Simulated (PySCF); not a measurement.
## What settings do to a single point of Ra(HCOO)2

The sound run of Ra(HCOO)2 (singlet) uses PySCF 2.14.0, RKS TPSS, Ra CRENBL with ECP78, O def2-SVP, C def2-SVP, H def2-SVP; non-relativistic Hamiltonian with scalar-relativistic core potentials where named; density fitting; no spin-orbit coupling, grid (50, 194), threshold 1e-8 Eh and 55 cycles, at the relaxed geometry:

```xyz
9

Ra    0.0000    0.0000    0.0000
O     0.7980    0.7980    2.4640
O    -0.7980   -0.7980    2.4640
C     0.0000    0.0000    3.0533
H     0.0000    0.0000    4.1732
O     0.7980   -0.7980   -2.4640
O    -0.7980    0.7980   -2.4640
C     0.0000    0.0000   -3.0533
H     0.0000    0.0000   -4.1732
```

There Ra1 has a Mulliken charge of 1.19 e and the dipole about the centre of mass is 0.00 D. Each run below changes one thing and starts from free metal ions and neutral atoms unless it says otherwise; with 55 cycles, smearing, a level shift and second-order steps follow where DIIS fails, and their cycles count. Energy shifts count from the sound run.

```tsv
change	outcome	cycles	energy shift (eV)	largest force component (eV/Å)	charge on Ra1 (e)	dipole about the centre of mass (D)
spin (2S) set to 3, limit 70 cycles	refused	–	–	–	–	–
all coordinates × 1.05	converged	9	0.75	2.37	1.23	0.00
```

**Question.** One further run converged with energy shift (eV) 0.0198, largest force component (eV/Å) 0.06, charge on Ra1 (e) 1.19, dipole about the centre of mass (D) 0.00. Which change was it?
A. start from a density of up to 30 smeared cycles (not counted)
B. C8 put 1.1 Å from Ra1, limit 58 cycles
C. grid (40, 110)

**Answer.** C.

**Question.** And the other changes listed?

**Answer.** 
```tsv
change	outcome	cycles	energy shift (eV)	largest force component (eV/Å)	charge on Ra1 (e)	dipole about the centre of mass (D)
C8 put 1.1 Å from Ra1, limit 58 cycles	not converged	20	–	–	–	–
start from a density of up to 30 smeared cycles (not counted)	converged	7	0.0000	0.00	1.19	0.00
```

Forces carry noise of the integration grid, about 0.01 to 0.03 eV/Å.

No frequency check is given that shows the relaxed geometry to be a minimum.

Timing: 6 of the runs behind this (PySCF; inputs of 9 atoms; 1 unconverged or failed) lasted 3.8 to 30 s of wall time each (median 5.3 s), on 4 threads of Arm Neoverse V1. The hosts were shared with other jobs, which can slow a run.
